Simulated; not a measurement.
Input (PBE0/def2-TZVPD):

Input:
```yaml
crystal:
  periodic: [false, false, false]
  atoms:
    - {symbol: I, position_ang: [-0.00000000, -0.00000000, -1.66521061]}
    - {symbol: I, position_ang: [0.00000000, 0.00000000, 1.66521061]}
basis:
  gaussian:
    orbitals: def2-TZVPD
hamiltonian:
  xc: {name: PBE0}
total_charge: -1
magnetization: {spin_polarized: true, initial_magnetization: 1}
output: {forces: true}
```

End of the output:

```
integrals: 0.04 GiB planned
918 factors; their error is unknown
mean field: 0.55 GiB planned
mean field evaluation 1: about -16204.9221 eV, gradient 1.1e1 eV
mean field evaluation 2: about -16204.8700 eV, gradient 1.3e1 eV
mean field evaluation 4: about -16205.4254 eV, gradient 3.1e-1 eV
mean field evaluation 8: about -16205.9137 eV, gradient 1.4e-2 eV
mean field evaluation 16: about -16205.1981 eV, gradient 4.7e0 eV
mean field -16205.91374737 eV, -595.5563454528 hartree, gradient 9.3e-6 eV, S^2 0.754196; 1 other end points of the search recorded, 0 dependent functions left out
the calculation of the forces begins
reference -16205.91378840 eV, -595.5563469608 hartree; 26, 25 occupied and 92, 93 virtual orbitals, 918 factors
Total energy: -16205.91378840 eV, -595.5563469608 hartree
Atom 0 at    -0.000000    -0.000000    -1.665211 Å, force     0.000000    -0.000000     0.202899 eV/Å
Atom 1 at     0.000000     0.000000     1.665211 Å, force    -0.000000     0.000000    -0.202899 eV/Å
Dipole moment:     0.000000    -0.000000    -0.000000 e Å
```
